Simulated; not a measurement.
Results of a calculation; reference values are marked as such.
Species: Rn IV. Configuration: [Xe] 4f14 5d10 6p5 (not the ground configuration). Level of theory: scalar-relativistic Kohn-Sham, LDA (Slater exchange, Perdew-Wang correlation), spin-polarised, spherical densities, finite nucleus; open shells are filled with parallel spins first (spin-orbit coupling, left out, can overturn this in heavy ions); Fermi nuclear charge, rms radius 5.6915 fm (a radial shooting solver on a logarithmic mesh with Libxc functionals).

Unscreened Slater integrals over Kohn-Sham orbitals (cm^-1). They are taken over the spin-up orbitals.

F0(6p,6p): 93172
F2(6p,6p): 51340
F0(6p,5d): 112980
F2(6p,5d): 38387
G1(6p,5d): 13088
G3(6p,5d): 11971
F0(6p,5p): 116010
F2(6p,5p): 31615
G0(6p,5p): 5582.3
G2(6p,5p): 7660.7
F0(5d,5d): 185390
F2(5d,5d): 98032
F4(5d,5d): 66231
F0(5d,5p): 202580
F2(5d,5p): 104600
G1(5d,5p): 129190
G3(5d,5p): 81014
F0(5p,5p): 226880
F2(5p,5p): 122480

Derived for the open shells (J is the average intra-shell exchange parameter used in DFT+U). 6p: J = F2/5 = 10270 cm^-1.

The calculation behind this needed 0.26 s (wall time) on one thread of Arm Neoverse V2. The host was shared with other jobs, which can slow a run.
